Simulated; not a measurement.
# A relaxation, step by step

CH$_{6}$GeOS, closed shell, PBE0-D4/def2-TZVP. Settings:

```yaml
hamiltonian: {xc: pbe0, dispersion: d4}
relax: {f_tol: 0.005, max_steps: 200}
```

Start, a step off a saddle point along its unstable mode:

```
10
angstrom
Ge -1.0187 -1.0312 0.1785
S 1.0497 -1.1338 0.5015
O -0.8937 0.7421 -0.8515
C 0.3701 1.1805 -0.7745
H 0.8791 0.4803 -0.3221
H -1.6714 -0.7530 1.5484
H -1.2422 -2.6586 0.0170
H 1.1402 -0.3629 1.6055
H 0.5329 2.1011 -0.0999
H 0.8541 1.4355 -1.8028
```

| step | energy less the last (meV) | largest force component (eV/Å) |
| --- | --- | --- |
| 1 | 2993.6 | 6.297 |
| 2 | 1623.5 | 2.131 |
| 3 | 700.7 | 1.000 |
| 4 | 232.7 | 0.596 |
| 5 | 78.4 | 0.311 |
| 6 | 46.4 | 0.305 |
| 7 | 12.8 | 0.313 |
| 8 | 9.9 | 0.285 |
| 9 | 2.4 | 0.041 |
| 10 | 0.7 | 0.015 |
| 11 | 0.3 | 0.039 |
| 12 | 0.1 | 0.029 |
| 13 | 0.0 | 0.004 |

Step 2, positions (Å) and forces (eV/Å):

```csv
atom,x,y,z,Fx,Fy,Fz
Ge1,-0.988,-1.024,0.214,0.220,0.954,-0.361
S2,1.144,-1.273,0.599,0.600,-0.838,1.270
O3,-0.917,0.679,-0.832,-1.394,-2.131,0.768
C4,0.345,1.215,-0.795,0.771,1.655,-0.462
H5,0.963,0.491,-0.335,1.480,-0.167,-0.026
H6,-1.703,-0.720,1.540,-0.162,0.255,-0.144
H7,-1.277,-2.569,-0.065,-0.309,1.033,-0.734
H8,1.151,-0.353,1.600,0.188,-0.269,-0.320
H9,0.479,2.113,-0.130,-0.663,-0.334,-0.568
H10,0.802,1.442,-1.797,-0.730,-0.158,0.578
```

Step 7, positions (Å) and forces (eV/Å):

```csv
atom,x,y,z,Fx,Fy,Fz
Ge1,-0.800,-1.011,0.313,0.180,0.313,0.063
S2,1.186,-1.707,1.038,-0.060,0.075,0.061
O3,-0.604,0.164,-1.007,-0.040,-0.135,0.014
C4,0.307,1.229,-0.881,0.051,-0.057,0.051
H5,1.294,0.884,-0.552,0.012,0.007,0.002
H6,-1.532,-0.313,1.479,0.018,-0.090,-0.037
H7,-1.516,-2.200,-0.305,-0.115,-0.077,-0.065
H8,1.286,-0.730,1.958,0.017,-0.069,-0.043
H9,-0.043,1.998,-0.179,-0.047,-0.024,-0.004
H10,0.421,1.686,-1.864,-0.016,0.058,-0.041
```

Step 11, positions (Å) and forces (eV/Å):

```
atom       x       y       z      Fx      Fy      Fz
 Ge1  -0.765  -0.999   0.302  -0.011  -0.019   0.009
  S2   1.155  -1.776   1.107  -0.004   0.026   0.019
  O3  -0.491   0.075  -1.083   0.002   0.033   0.017
  C4   0.300   1.225  -0.894   0.005  -0.002  -0.001
  H5   1.330   0.968  -0.616  -0.010   0.011  -0.009
  H6  -1.472  -0.204   1.416   0.006  -0.016  -0.013
  H7  -1.559  -2.175  -0.267   0.001   0.026   0.002
  H8   1.286  -0.780   1.999   0.010  -0.019  -0.007
  H9  -0.111   1.894  -0.124  -0.006  -0.039  -0.027
 H10   0.325   1.772  -1.839   0.007  -0.001   0.011
```

Last step (13):

Ge1  (-0.762, -0.998, 0.304)
S2  (1.158, -1.776, 1.107)
O3  (-0.491, 0.077, -1.081)
C4  (0.299, 1.227, -0.898)
H5  (1.328, 0.973, -0.616)
H6  (-1.469, -0.208, 1.420)
H7  (-1.560, -2.168, -0.270)
H8  (1.287, -0.793, 2.012)
H9  (-0.117, 1.897, -0.133)
H10  (0.327, 1.770, -1.845)
(Å)

The run took about 20 s on 8 CPU threads of an Intel Xeon Platinum 8375C (shared host).
